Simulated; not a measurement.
Relaxation of [SiCl2]+ (intended: bonds Si1–Cl2, Si1–Cl3; positions of Si1 and Cl3 exchanged). Method: PBE0/def2-TZVP, unrestricted.

Input:
```yaml
crystal:
  periodic: [false, false, false]
  atoms:
    - { symbol: Si, position_ang: [-1.0224, -1.2082, -0.435] }
    - { symbol: Cl, position_ang: [1.0224, 1.2082, -0.435] }
    - { symbol: Cl, position_ang: [0.0, 0.0, 0.8699] }
basis:
  gaussian: { orbitals: def2-TZVP }
hamiltonian:
  xc: pbe0
total_charge: 1
magnetization:
  spin_polarized: true
  initial_magnetization: 1
relax:
  f_tol: 0.004
  max_steps: 150
  escape_saddle: false
```

Output:

```
[...]
mean field evaluation 224: about -32902.4961 eV, gradient 5.9e-3 eV
mean field -32902.49614232 eV, -1209.1444311172 hartree, gradient 4.0e-9 eV, S^2 0.754798; 1 other end points of the search recorded, 0 dependent functions left out
the calculation of the forces begins
reference -32902.49616793 eV, -1209.1444320586 hartree; 24, 23 occupied and 87, 88 virtual orbitals, 804 factors
relax step  13: F+E_penalty+E_count = -32902.49614232 eV  Δ(F+E_penalty+E_count) = -1.054e-1 eV  max|allowed force component| = 8.286e-1 eV/Å  Δτ_max = 0.1854 Å  (213 SCF iters, accepted)
these checks for a lower state are left out or cut short: starts, cluster_reference, orbital_swaps, neighbouring_geometries, increment
integrals: 0.04 GiB planned
804 factors; their error is unknown
mean field: 0.49 GiB planned
mean field -32902.55303109 eV, -1209.1465217412 hartree, gradient 7.1e-6 eV, S^2 0.754811; 0 other end points of the search recorded, 0 dependent functions left out
the calculation of the forces begins
reference -32902.55305641 eV, -1209.1465226715 hartree; 24, 23 occupied and 87, 88 virtual orbitals, 804 factors
relax step  14: F+E_penalty+E_count = -32902.55303109 eV  Δ(F+E_penalty+E_count) = -5.689e-2 eV  max|allowed force component| = 3.296e-1 eV/Å  Δτ_max = 0.0643 Å  (57 SCF iters, accepted)
these checks for a lower state are left out or cut short: starts, cluster_reference, orbital_swaps, neighbouring_geometries, increment
integrals: 0.04 GiB planned
804 factors; their error is unknown
mean field: 0.49 GiB planned
mean field evaluation 256: about -32902.6506 eV, gradient 5.2e-4 eV
mean field -32902.65060907 eV, -1209.1501076657 hartree, gradient 9.5e-6 eV, S^2 0.754909; 0 other end points of the search recorded, 0 dependent functions left out
the calculation of the forces begins
reference -32902.65063381 eV, -1209.1501085749 hartree; 24, 23 occupied and 87, 88 virtual orbitals, 804 factors
relax step  15: F+E_penalty+E_count = -32902.65060907 eV  Δ(F+E_penalty+E_count) = -9.758e-2 eV  max|allowed force component| = 5.679e-1 eV/Å  Δτ_max = 0.1447 Å  (59 SCF iters, accepted)
these checks for a lower state are left out or cut short: starts, cluster_reference, orbital_swaps, neighbouring_geometries, increment
integrals: 0.04 GiB planned
804 factors; their error is unknown
mean field: 0.49 GiB planned
mean field -32902.78017205 eV, -1209.1548690175 hartree, gradient 1.2e-6 eV, S^2 0.754816; 0 other end points of the search recorded, 0 dependent functions left out
the calculation of the forces begins
reference -32902.78019629 eV, -1209.1548699084 hartree; 24, 23 occupied and 87, 88 virtual orbitals, 804 factors
relax step  16: F+E_penalty+E_count = -32902.78017205 eV  Δ(F+E_penalty+E_count) = -1.296e-1 eV  max|allowed force component| = 4.360e-1 eV/Å  Δτ_max = 0.1961 Å  (71 SCF iters, accepted)
these checks for a lower state are left out or cut short: starts, cluster_reference, orbital_swaps, neighbouring_geometries, increment
integrals: 0.04 GiB planned
804 factors; their error is unknown
mean field: 0.49 GiB planned
mean field evaluation 288: about -32903.3060 eV, gradient 6.5e-5 eV
mean field -32903.30595739 eV, -1209.1741912723 hartree, gradient 2.2e-5 eV, S^2 0.771442; 0 other end points of the search recorded, 0 dependent functions left out
the calculation of the forces begins
reference -32903.30598099 eV, -1209.1741921394 hartree; 24, 23 occupied and 87, 88 virtual orbitals, 804 factors
relax step  17: F+E_penalty+E_count = -32903.30595739 eV  Δ(F+E_penalty+E_count) = -5.258e-1 eV  max|allowed force component| = 2.121e0 eV/Å  Δτ_max = 0.1912 Å  (62 SCF iters, accepted)
these checks for a lower state are left out or cut short: starts, cluster_reference, orbital_swaps, neighbouring_geometries, increment
integrals: 0.04 GiB planned
804 factors; their error is unknown
mean field: 0.50 GiB planned
mean field -32904.48311465 eV, -1209.2174510036 hartree, gradient 1.9e-5 eV, S^2 0.756213; 0 other end points of the search recorded, 0 dependent functions left out
the calculation of the forces begins
reference -32904.48313764 eV, -1209.2174518487 hartree; 24, 23 occupied and 87, 88 virtual orbitals, 804 factors
relax step  18: F+E_penalty+E_count = -32904.48311465 eV  Δ(F+E_penalty+E_count) = -1.177e0 eV  max|allowed force component| = 1.901e0 eV/Å  Δτ_max = 0.1953 Å  (40 SCF iters, accepted)
these checks for a lower state are left out or cut short: starts, cluster_reference, orbital_swaps, neighbouring_geometries, increment
integrals: 0.04 GiB planned
804 factors; their error is unknown
mean field: 0.50 GiB planned
mean field -32903.90925137 eV, -1209.1963619170 hartree, gradient 6.6e-5 eV, S^2 0.753749; 0 other end points of the search recorded, 0 dependent functions left out
the calculation of the forces begins
reference -32903.90927377 eV, -1209.1963627404 hartree; 24, 23 occupied and 87, 88 virtual orbitals, 804 factors
relax step  19: F+E_penalty+E_count = -32903.90925137 eV  Δ(F+E_penalty+E_count) = +5.739e-1 eV  max|allowed force component| = 6.722e0 eV/Å  Δτ_max = 0.1950 Å  (35 SCF iters, rejected (line search))
these checks for a lower state are left out or cut short: starts, cluster_reference, orbital_swaps, neighbouring_geometries, increment
integrals: 0.04 GiB planned
804 factors; their error is unknown
mean field: 0.50 GiB planned
mean field -32904.70612276 eV, -1209.2256464004 hartree, gradient 1.4e-5 eV, S^2 0.754826; 0 other end points of the search recorded, 0 dependent functions left out
the calculation of the forces begins
reference -32904.70614550 eV, -1209.2256472362 hartree; 24, 23 occupied and 87, 88 virtual orbitals, 804 factors
relax step  20: F+E_penalty+E_count = -32904.70612276 eV  Δ(F+E_penalty+E_count) = -2.230e-1 eV  max|allowed force component| = 6.069e-1 eV/Å  Δτ_max = 0.0937 Å  (35 SCF iters, accepted)
these checks for a lower state are left out or cut short: starts, cluster_reference, orbital_swaps, neighbouring_geometries, increment
integrals: 0.04 GiB planned
804 factors; their error is unknown
mean field: 0.50 GiB planned
mean field evaluation 320: about -32904.7203 eV, gradient 8.6e-2 eV
mean field -32904.72035479 eV, -1209.2261694180 hartree, gradient 6.3e-5 eV, S^2 0.754543; 0 other end points of the search recorded, 0 dependent functions left out
the calculation of the forces begins
reference -32904.72037748 eV, -1209.2261702518 hartree; 24, 23 occupied and 87, 88 virtual orbitals, 804 factors
relax step  21: F+E_penalty+E_count = -32904.72035479 eV  Δ(F+E_penalty+E_count) = -1.423e-2 eV  max|allowed force component| = 1.192e-1 eV/Å  Δτ_max = 0.0323 Å  (31 SCF iters, accepted)
these checks for a lower state are left out or cut short: starts, cluster_reference, orbital_swaps, neighbouring_geometries, increment
integrals: 0.04 GiB planned
804 factors; their error is unknown
mean field: 0.50 GiB planned
mean field -32904.72147533 eV, -1209.2262105970 hartree, gradient 5.5e-5 eV, S^2 0.754556; 0 other end points of the search recorded, 0 dependent functions left out
the calculation of the forces begins
reference -32904.72149801 eV, -1209.2262114305 hartree; 24, 23 occupied and 87, 88 virtual orbitals, 804 factors
relax step  22: F+E_penalty+E_count = -32904.72147533 eV  Δ(F+E_penalty+E_count) = -1.121e-3 eV  max|allowed force component| = 1.618e-2 eV/Å  Δτ_max = 0.0166 Å  (30 SCF iters, accepted)
these checks for a lower state are left out or cut short: starts, cluster_reference, orbital_swaps, neighbouring_geometries, increment
integrals: 0.04 GiB planned
804 factors; their error is unknown
mean field: 0.50 GiB planned
mean field -32904.72154958 eV, -1209.2262133257 hartree, gradient 5.1e-5 eV, S^2 0.754569; 0 other end points of the search recorded, 0 dependent functions left out
the calculation of the forces begins
reference -32904.72157226 eV, -1209.2262141594 hartree; 24, 23 occupied and 87, 88 virtual orbitals, 804 factors
relax step  23: F+E_penalty+E_count = -32904.72154958 eV  Δ(F+E_penalty+E_count) = -7.425e-5 eV  max|allowed force component| = 1.871e-3 eV/Å  Δτ_max = 0.0040 Å  (31 SCF iters, accepted)
integrals: 0.04 GiB planned
804 factors; their error is unknown
mean field: 0.50 GiB planned
mean field evaluation 352: about -32904.7215 eV, gradient 6.0e-5 eV
mean field -32904.72154958 eV, -1209.2262133257 hartree, gradient 5.1e-5 eV, S^2 0.754569; 1 other end points of the search recorded, 0 dependent functions left out
the calculation of the forces begins
reference -32904.72157226 eV, -1209.2262141594 hartree; 24, 23 occupied and 87, 88 virtual orbitals, 804 factors
Total energy: -32904.72157226 eV, -1209.2262141594 hartree
Atom 0 at    -0.275258    -0.325280    -0.463945 Å, force    -0.000225    -0.000266    -0.000170 eV/Å
Atom 1 at     0.956255     1.130035    -0.932106 Å, force    -0.001107    -0.001308     0.001871 eV/Å
Atom 2 at    -0.680997    -0.804755     1.395951 Å, force     0.001332     0.001574    -0.001701 eV/Å
Dipole moment:    -0.158542    -0.187354    -0.267202 e Å
```

Vibrations at the relaxed geometry, end of the output:

```
the calculation of the forces begins
reference -32904.72156792 eV, -1209.2262139998 hartree; 24, 23 occupied and 87, 88 virtual orbitals, 804 factors
these checks for a lower state are left out or cut short: stability, starts, cluster_reference, orbital_swaps, neighbouring_geometries, increment
integrals: 0.04 GiB planned
804 factors; their error is unknown
mean field: 0.50 GiB planned
mean field -32904.72153837 eV, -1209.2262129138 hartree, gradient 1.3e-6 eV, S^2 0.754572; 0 other end points of the search recorded, 0 dependent functions left out
the calculation of the forces begins
reference -32904.72156097 eV, -1209.2262137442 hartree; 24, 23 occupied and 87, 88 virtual orbitals, 804 factors
Total energy: -32904.72156820 eV, -1209.2262140100 hartree
Atom 0 at    -0.275258    -0.325280    -0.463945 Å, force    -0.000181    -0.000214    -0.000306 eV/Å
Atom 1 at     0.956255     1.130035    -0.932106 Å, force    -0.001177    -0.001391     0.001956 eV/Å
Atom 2 at    -0.680997    -0.804755     1.395951 Å, force     0.001359     0.001606    -0.001650 eV/Å
Dipole moment:    -0.158541    -0.187353    -0.267202 e Å
Vibrations: 183.73 552.23 720.22 cm⁻¹, zero-point energy 0.090272 eV
```

Outcome: the intended bonds are there; minimum. <S²> = 0.75. Bonds are judged by distance (1.2 times the sum of covalent radii, 1.32 for bridging hydrogen, 1.5 where pieces are held stiffly; atoms across a flat four-ring of two O, N, S or halogen bridges, and doubly bridged s-block atoms, are not joined).
